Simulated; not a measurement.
Reaction R1 + 0.5 R2 → P1, each structure at its B3LYP-D3(BJ)/def2-TZVP stationary point, reached from a drawn start (curvature not checked).
R1: GeO (SMILES [O+]#[Ge-]), charge 0, multiplicity 1.
P1: GeO2 (SMILES [O]=[Ge]=[O]), charge 0, multiplicity 1.
R2: O2 (SMILES O=O), charge 0, multiplicity 3.

P less R. No zero-point or thermal terms; singlets are restricted closed shells; open shells are unrestricted; no spin–orbit coupling.

Correlated levels freeze the cores. In cc and def2 sets filled d and f shells under p-block atoms count as core.

Codes used: unnamed code (Gaussian orbitals). No computed number here is a measurement.

Total energies in hartree:

```json
[
 {"structure": "R1", "PBE/def2-TZVPP": "-2151.880612", "B3LYP/def2-TZVPP": "-2152.310892", "CCSD(T)/cc-pVQZ": "-2150.677201"},
 {"structure": "P1", "PBE/def2-TZVPP": "-2227.025438", "B3LYP/def2-TZVPP": "-2227.517796", "CCSD(T)/cc-pVQZ": "-2225.787704"},
 {"structure": "R2", "PBE/def2-TZVPP": "-150.248611", "B3LYP/def2-TZVPP": "-150.389760", "CCSD(T)/cc-pVQZ": "-150.173871"}
]
```

### Question
Work out the reaction energy at each level in kcal/mol (1 hartree = 627.50947 kcal/mol), and say how far PBE/def2-TZVPP lies from CCSD(T)/cc-pVQZ.

### Answer
- PBE/def2-TZVPP: (-2227.025438) − 0.5 × (-150.248611) − (-2151.880612) = -0.020521 hartree = -12.88 kcal/mol
- B3LYP/def2-TZVPP: (-2227.517796) − 0.5 × (-150.389760) − (-2152.310892) = -0.012024 hartree = -7.55 kcal/mol
- CCSD(T)/cc-pVQZ: (-2225.787704) − 0.5 × (-150.173871) − (-2150.677201) = -0.023567 hartree = -14.79 kcal/mol
PBE/def2-TZVPP less CCSD(T)/cc-pVQZ: 1.91 kcal/mol. CCSD(T)/cc-pVQZ is the level counted from, the highest shown, and no exact or measured value.

The program is a first-principles code.
